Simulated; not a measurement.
Reactions of BCl₂GeH₅Si, SMILES `[SiH3][GeH2][B](Cl)Cl`.

Program: an electronic-structure code. Geometries: PBE0-D4/def2-TZVP. ΔE: electronic, gas phase. CCSD(T)/CBS adds triple-zeta CCSD(T) − MP2 to the extrapolated MP2 energy (def2 sets, frozen cores). This one scheme is used for every species. DFT in def2-TZVPP. Elements past krypton have def2 core potentials. For Ge, Sn outer-core shells are correlated without core-valence functions, which leaves a few kJ/mol of doubt a bond. Scalar relativity is left out up to krypton. Each species was taken in one conformer, which may not be the lowest.

```tsv
reaction	B2PLYP (eV)	ωB97M-V (eV)	PBE0-D4 (eV)	PBE-D4 (eV)
`[SiH3][GeH2][B](Cl)Cl` → `Cl[B](Cl)[GeH3]` + `[SiH2]`	2.63	2.62	2.88	2.81
`[SiH3][GeH2][B](Cl)Cl` + H₂O → `[OH][GeH2][SiH3]` + `ClBCl`	-0.26	-0.18	-0.07	-0.06
`[SiH3][GeH2][B](Cl)Cl` + `BN=C=O` → `O=C=NB(Cl)Cl` + `[BH2][GeH2][SiH3]`	0.22	0.22	0.23	0.25
`[SiH3][GeH2][B](Cl)Cl` + `[GeH3][GeH3]` → `[SiH3][GeH2][GeH2][GeH3]` + `ClBCl`	-0.47	-0.46	-0.46	-0.43
`[SiH3][GeH2][B](Cl)Cl` + `F[SiH2]O[SiH3]` → `F[SiH2][GeH2][SiH3]` + `[SiH3]OB(Cl)Cl`	-0.17	-0.21	-0.27	-0.29
`[SiH3][GeH2][B](Cl)Cl` + HCl → `[SiH3][GeH2][Cl]` + `ClBCl`	-0.82	-0.79	-0.71	-0.66
`[SiH3][GeH2][B](Cl)Cl` + `[SiH3]Cl` → `[SiH3][SiH2]Cl` + `Cl[B](Cl)[GeH3]`	0.25	0.26	0.22	0.20
`[SiH3][GeH2][B](Cl)Cl` + `C#CF` → `FC#[C][GeH2][SiH3]` + `ClBCl`	-0.30	-0.25	-0.19	-0.14
`[SiH3][GeH2][B](Cl)Cl` + H₂O → `OB(Cl)Cl` + `[SiH3][GeH3]`	-1.44	-1.42	-1.32	-1.28
`[SiH3][GeH2][B](Cl)Cl` + `[OH][SnH]([F])[F]` → `[OH][Sn]([F])([F])[SiH3]` + `Cl[B](Cl)[GeH3]`	-0.23	-0.20	-0.19	-0.21
```

Problem. Give the CCSD(T)/CBS values in the same order. (An estimate is asked.)

Solution. Computed: 2.71, -0.09, 0.23, -0.45, -0.12, -0.69, 0.27, -0.22, -1.27, -0.20 eV.

Largest T1 diagnostic: 0.017, for `BN=C=O`.

Wall-clock times of runs on species here (2 to 14 atoms): PBE-D4/def2-TZVPP single point (24 runs), 0.25 to 6.5 s each on 2 to 4 threads, plus one NVIDIA H100 GPU for 2 of the runs; PBE0-D4/def2-TZVP vibrational analysis (22 runs), 0.8 s to 9.3 min each on 2 to 4 threads, plus one NVIDIA H100 GPU for one of the runs. They ran on various AMD EPYC, Arm Neoverse and Intel Xeon processors (where recorded). Some hosts and some GPUs were shared, so the times are rough. The program was a development build.
